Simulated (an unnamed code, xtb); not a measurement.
One start relaxed at several levels (xtb for GFN2-xTB, else the unnamed code in def2-TZVP; the unnamed code runs restricted): C2H11NSi2 (intended: SMILES C[C@@H]([SiH3])N[SiH3]), H15 moved onto C2.

```xyz
16

C      1.3641    -0.0334     1.2373
C      0.4720    -0.0391    -0.0018
Si    -0.9725    -1.2335     0.2696
N      0.0179     1.3341    -0.2713
Si    -0.4775     1.5654    -1.9892
H      0.7979     0.3205     2.1257
H      1.7556    -1.0539     1.4379
H      2.2289     0.6445     1.0744
H      1.0861    -0.4233    -0.8469
H     -1.8161    -0.7424     1.3691
H     -1.7762    -1.3453    -0.9557
H     -0.4470    -2.5624     0.6157
H     -0.7958     1.5730     0.3411
H     -1.6944     0.7917    -2.2732
H     -0.3504     0.0720     0.7503
H      0.6072     1.1321    -2.8828
```
Charge 0, spin multiplicity 1.

Bonds are judged by distance (1.2 times the sum of covalent radii, 1.32 for bridging hydrogen, 1.5 where pieces are held stiffly; atoms across a flat four-ring of two O, N, S or halogen bridges, and doubly bridged s-block atoms, are not joined).

```csv
level,first stationary point,lowering from it (kcal/mol),final structure,point group,C–C bonds (Å),C–N bonds (Å),N–Si bonds (Å),lowest mode (cm⁻¹),"rough cost (core-s, shared machine)"
GFN2-xTB,minimum of the loosely bound pieces,0.0,"complex of C2H8Si + H3NSi (closest contact N···H 2.6 Å), CC[SiH3].N=[SiH2]",C1,1.524,-,1.609,24,-
PBE,minimum of the loosely bound pieces,0.0,complex of C2H7NSi + H4Si (closest contact H···H 3.1 Å),C1,1.486,1.304,1.866,22,900
B3LYP (VWN5),"no bound minimum reached, the pieces drift apart (imaginary modes left, in cm⁻¹: 12i)",0.0,separated C2H7NSi + H4Si (closest contact H···H 5.2 Å),C1,1.487,1.287,1.892,-,1000
```

Distances between the pieces and their soft modes are only loosely converged.
GFN2-xTB: Another start of this set ends 20.9 kcal/mol lower at this level (the intended structure, SMILES C[C@@H]([SiH3])N[SiH3]; C1).
PBE: Another start of this set ends 41.1 kcal/mol lower at this level (the intended structure, SMILES C[C@@H]([SiH3])N[SiH3]; C1).
B3LYP (VWN5): Another start of this set ends 43.3 kcal/mol lower at this level (the intended structure, SMILES C[C@@H]([SiH3])N[SiH3]; C1).
